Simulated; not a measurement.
Kinetic energies: the exact non-interacting value of the Kohn-Sham orbitals and orbital-free approximations, as 100 (|E| - |E exact|)/|E exact|, negative where the magnitude is too small. Species: Ac2+ [Rn] 7s1; N [He] 2s2 2p3; Ga+ [Ar] 3d10 4s2. Calculated with a radial shooting solver on a logarithmic mesh with Libxc functionals: non-relativistic Kohn-Sham, PBE, spin-polarised, spherical densities, point nucleus. Every spin shell is full or empty, so the densities are truly spherical. Functionals are evaluated on that one density, not self-consistently.

functional,Ac2+,N,Ga+
exact (hartree),23720.5,54.3823,1923.07
Thomas-Fermi,-4.45,-9.18,-6.26
von Weizsacker,-65.85,-19.01,-51.19
TF + vW,+29.71,+71.81,+42.55
TF + vW/9,-0.65,-0.18,-0.84
TF + vW/5,+2.39,+7.02,+3.50
APBEK,+0.06,+0.19,+0.02
Perdew 92,-0.64,-0.16,-0.82
LKT,+15.30,+44.93,+23.07
PG1,+11.91,+37.99,+18.26
Ernzerhof,-0.45,+1.26,-0.46

Run times: 3 timed runs behind this took 0.11 to 0.34 s of wall time each, on one thread (processor not recorded).
